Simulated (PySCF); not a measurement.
C2H5Si, SMILES [Si](C)[CH2] (connectivity only; charge and spin as stated), charge +1, multiplicity 1. Atoms are numbered in the order given.

```xyz
8

C      1.6739     0.0682     0.3966
Si     0.1110    -0.1691    -0.1912
C     -1.6763     0.1876    -0.0767
H      2.1476    -0.7121     0.9935
H      2.3599     0.7178    -0.1484
H     -1.7981     1.2737    -0.1748
H     -2.2463    -0.3389    -0.8419
H     -2.0031    -0.1076     0.9284
```
Charge +1, spin multiplicity 1.

Geometry optimised at PBE0-D3(BJ)/def2-TZVP. The spin state was assumed, not searched. The isomer is the one that the SMILES or the coordinates give; other isomers of the formula were not compared.

All values below come from CAM-B3LYP/def2-TZVPD (PySCF).

Mulliken values depend strongly on the basis, most of all with diffuse functions as here. Atomic charges (e):

```csv
atom,Mulliken,IAO,meta-Löwdin
C1,-0.41,-0.64,?
Si2,0.60,1.16,1.02
C3,-0.81,-0.70,-0.54
H4,0.29,0.24,?
H5,0.29,0.24,?
H6,0.34,0.23,?
H7,0.35,0.23,?
H8,0.34,0.23,?
```

Question: Fill in the missing entries. (Estimate from the structure and the level; the computed values follow.)

Answer: 
- C1, meta-Löwdin: -0.49
- H4, meta-Löwdin: 0.21
- H5, meta-Löwdin: 0.21
- H6, meta-Löwdin: 0.20
- H7, meta-Löwdin: 0.19
- H8, meta-Löwdin: 0.20
